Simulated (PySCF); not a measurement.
**UHF on Po⁺ (polonium, charge +1)**

Configuration: [Xe] 4f14 5d10 6s2 6p3, high-spin 4S determinant. Calculation: PySCF 2.14, in aug-cc-pVTZ-PP with one added diffuse shell each of d, f type with ECP60MDF (6s5p5d3f, 67 functions); scalar relativity through the core potential.

```
Total energy             : -236.459133 hartree
One-electron energy      : -405.0024 hartree
Hartree (Coulomb) energy : 185.5723 hartree
Exchange energy          : -17.0291 hartree
⟨S²⟩                     : 3.7547
⟨L²⟩                     : 0.000
Sum of ⟨r⟩               : 31.16 bohr
Sum of ⟨r²⟩              : 55.86 bohr²
```

```csv
shell,electrons,mean orbital energy (hartree),"rms radius, mean of both spins (bohr)"
5s α,1,-7.56062,0.875
5s β,1,-7.54107,0.875
5p α,3,-4.99527,0.990
5p β,3,-4.97982,0.990
5d α,5,-1.88381,1.26
5d β,5,-1.86407,1.26
6s α,1,-1.20707,2.20
6s β,1,-0.96841,2.20
6p α,3,-0.65799,2.77
```

Energies and moments cover only the electrons outside the core potential. Spin-orbit coupling, which splits the p, d and f shells strongly at this Z, is absent. Spin-orbit coupling is strong in this species (close to jj coupling), so the high-spin LS determinant is a model state, not a physical level.
